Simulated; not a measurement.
## Telling isomers of C2H5BrGe apart by their spectra

These gas-phase data were calculated for one isomer of C2H5BrGe at B3LYP-D3(BJ)/def2-SVP (harmonic, unscaled wavenumbers; equilibrium rotational constants with average atomic masses):

| Quantity | Value |
| --- | --- |
| rotational constants | 3.498, 1.768, 1.192 GHz |
| all wavenumbers above 1500 cm⁻¹ | 3122, 3102, 3027, 3007, 2972 |

Candidates:

(1) `C[CH2][Ge][Br]`, a singlet
(2) `C=[CH][GeH2][Br]`, a singlet

Task: Which structure fits?

Result: Candidate (1). No mode falls between 1900 and 2250 cm⁻¹, where the Ge–H stretch of (2) would stand.

The same quantities for all candidates:

```
     rotational constants (GHz)         wavenumbers above 1500 cm⁻¹  E above the lowest, B3LYP-D3(BJ)/def2-SVP (kcal/mol)
(1)         3.498, 1.768, 1.192        3122, 3102, 3027, 3007, 2972                                                   0.0
(2)         4.244, 1.667, 1.215  3215, 3133, 3117, 2135, 2133, 1671                                                  13.3
```

Harmonic stretches to hydrogen usually lie a few per cent above observed fundamentals. Each candidate is one conformer. Programs: an electronic-structure code.

Run times: 4 timed runs behind this (inputs of 9 atoms) needed 66 s to 2.4 min of wall time each, on 2 threads of Arm Neoverse V1. Launch command: `dft run input.yaml --threads 2 --pin off --max-ram 4350MiB --events-out events.jsonl --progress --plain --runs-dir runs`. The hosts were shared, so the times are rough. The program was a development build.
